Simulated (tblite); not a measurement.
Parent: `[CH3:1][C:2]([CH3:3])([CH3:4])[CH2:5][SiH2:6][PH2:7]` with C2–C5–Si6–P7 178°, C5–Si6–P7–H 77° and 170°, C5H15PSi.

Computed geometry: GFN2-xTB, gas phase. One conformer each, not checked by frequencies here.

```
coordinate of the parent    value
                   C1–C2  1.528 Å
                   C2–C3  1.534 Å
                   C2–C4  1.528 Å
                   C2–C5  1.533 Å
                  C5–Si6  1.904 Å
                  Si6–P7  2.245 Å
                C1–C2–C3   109.0°
                C1–C2–C4   109.5°
                C1–C2–C5   110.4°
                C3–C2–C4   108.9°
                C3–C2–C5   108.4°
                C4–C2–C5   110.6°
               C2–C5–Si6   118.3°
               C5–Si6–P7   104.5°
```

How does the shared frame change in `[CH3:1][C:2]([CH3:3])([CH2:4][NH2:5])[CH2:6][SiH2:7][PH2:8]` with C1–C2–C4–N5 60°, C2–C4–N5–H -61° and 59°, C1–C2–C6–Si7 -174°, C2–C6–Si7–P8 -174°, C6–Si7–P8–H -171° and -79°, C5H16NPSi? Atoms pair as C1 = C4, C2 = C2, C3 = C1, C4 = C3, C5 = C6, Si6 = Si7, P7 = P8 (parent first).

```
   parent   relative  value in the relative  change
    C1–C2      C4–C2                1.548 Å  +0.020
    C2–C3      C2–C1                1.534 Å   0.000
    C2–C4      C2–C3                1.530 Å  +0.002
    C2–C5      C2–C6                1.533 Å   0.000
   C5–Si6     C6–Si7                1.904 Å   0.000
   Si6–P7     Si7–P8                2.245 Å   0.000
 C1–C2–C3   C4–C2–C1                 109.9°    +0.9
 C1–C2–C4   C4–C2–C3                 110.1°    +0.6
 C1–C2–C5   C4–C2–C6                 109.0°    -1.4
 C3–C2–C4   C1–C2–C3                 109.2°    +0.3
 C3–C2–C5   C1–C2–C6                 108.2°    -0.2
 C4–C2–C5   C3–C2–C6                 110.5°    -0.1
C2–C5–Si6  C2–C6–Si7                 118.4°    +0.1
C5–Si6–P7  C6–Si7–P8                 103.9°    -0.6
```

Of the parent's bonds, C1–C2 changes most (+0.020 Å). Bonds of the relative outside the shared frame: C4–N5 1.448 Å.

How does the shared frame change in `[CH2:1]=[N:2][CH2:3][C:4]([CH3:5])([CH3:6])[CH2:7][SiH2:8][PH2:9]` with C1–N2–C3–C4 -134°, N2–C3–C4–C5 -60°, C3–C4–C7–Si8 53°, C4–C7–Si8–P9 169°, C7–Si8–P9–H -177° and -84°, C6H16NPSi? Atoms pair as C1 = C6, C2 = C4, C3 = C5, C4 = C3, C5 = C7, Si6 = Si8, P7 = P9 (parent first).

```tsv
parent	relative	value in the relative	change
C1–C2	C6–C4	1.528 Å	0.000
C2–C3	C4–C5	1.532 Å	-0.002
C2–C4	C4–C3	1.538 Å	+0.010
C2–C5	C4–C7	1.532 Å	-0.001
C5–Si6	C7–Si8	1.903 Å	-0.001
Si6–P7	Si8–P9	2.245 Å	0.000
C1–C2–C3	C6–C4–C5	109.3°	+0.3
C1–C2–C4	C6–C4–C3	109.1°	-0.4
C1–C2–C5	C6–C4–C7	110.6°	+0.2
C3–C2–C4	C5–C4–C3	108.6°	-0.3
C3–C2–C5	C5–C4–C7	108.9°	+0.5
C4–C2–C5	C3–C4–C7	110.2°	-0.4
C2–C5–Si6	C4–C7–Si8	118.0°	-0.3
C5–Si6–P7	C7–Si8–P9	105.1°	+0.6
```

Of the parent's bonds, C2–C4 changes most (+0.010 Å). Bonds of the relative outside the shared frame: C1=N2 1.249, N2–C3 1.429 Å.

How does the shared frame change in `[CH3:1][C:2]([CH3:3])([CH2:4][C:5]#[N:6])[CH2:7][SiH2:8][PH2:9]` with C1–C2–C4–C5 65°, C1–C2–C7–Si8 -178°, C2–C7–Si8–P9 -178°, C7–Si8–P9–H -169° and -76°, C6H14NPSi? Atoms pair as C1 = C3, C2 = C2, C3 = C1, C4 = C4, C5 = C7, Si6 = Si8, P7 = P9 (parent first).

```
   parent   relative  value in the relative  change
    C1–C2      C3–C2                1.527 Å  -0.001
    C2–C3      C2–C1                1.533 Å  -0.001
    C2–C4      C2–C4                1.543 Å  +0.015
    C2–C5      C2–C7                1.532 Å  -0.001
   C5–Si6     C7–Si8                1.907 Å  +0.003
   Si6–P7     Si8–P9                2.239 Å  -0.006
 C1–C2–C3   C3–C2–C1                 109.2°    +0.2
 C1–C2–C4   C3–C2–C4                 108.6°    -0.9
 C1–C2–C5   C3–C2–C7                 110.8°    +0.4
 C3–C2–C4   C1–C2–C4                 108.6°    -0.3
 C3–C2–C5   C1–C2–C7                 109.0°    +0.6
 C4–C2–C5   C4–C2–C7                 110.5°    -0.1
C2–C5–Si6  C2–C7–Si8                 118.5°    +0.2
C5–Si6–P7  C7–Si8–P9                 104.5°     0.0
```

Of the parent's bonds, C2–C4 changes most (+0.015 Å). Bonds of the relative outside the shared frame: C4–C5 1.438, C5≡N6 1.144 Å.

How does the shared frame change in `[CH3:1][C:2]([CH3:3])([CH2:4][F:5])[CH2:6][SiH2:7][PH2:8]` with C1–C2–C4–F5 -174°, C1–C2–C6–Si7 75°, C2–C6–Si7–P8 -46°, C6–Si7–P8–H -71° and -164°, C5H14FPSi? Atoms pair as C1 = C1, C2 = C2, C3 = C3, C4 = C4, C5 = C6, Si6 = Si7, P7 = P8 (parent first).

| parent | relative | value in the relative | change |
| --- | --- | --- | --- |
| C1–C2 | C1–C2 | 1.528 Å | 0.000 |
| C2–C3 | C2–C3 | 1.534 Å | 0.000 |
| C2–C4 | C2–C4 | 1.531 Å | +0.003 |
| C2–C5 | C2–C6 | 1.535 Å | +0.002 |
| C5–Si6 | C6–Si7 | 1.911 Å | +0.007 |
| Si6–P7 | Si7–P8 | 2.247 Å | +0.002 |
| C1–C2–C3 | C1–C2–C3 | 109.5° | +0.5 |
| C1–C2–C4 | C1–C2–C4 | 108.1° | -1.4 |
| C1–C2–C5 | C1–C2–C6 | 110.8° | +0.4 |
| C3–C2–C4 | C3–C2–C4 | 108.9° | 0.0 |
| C3–C2–C5 | C3–C2–C6 | 109.0° | +0.6 |
| C4–C2–C5 | C4–C2–C6 | 110.5° | -0.1 |
| C2–C5–Si6 | C2–C6–Si7 | 118.7° | +0.4 |
| C5–Si6–P7 | C6–Si7–P8 | 113.6° | +9.1 |

Of the parent's bonds, C5–Si6 changes most (+0.007 Å). Bonds of the relative outside the shared frame: C4–F5 1.375 Å.

Time and hardware: 5 timed runs behind this (GFN2-xTB geometry optimisation; inputs of 22 to 25 atoms) took 0.33 to 2.2 s of wall time each (median 1.9 s), on one thread of Arm Neoverse V1. The hosts were shared with other jobs.
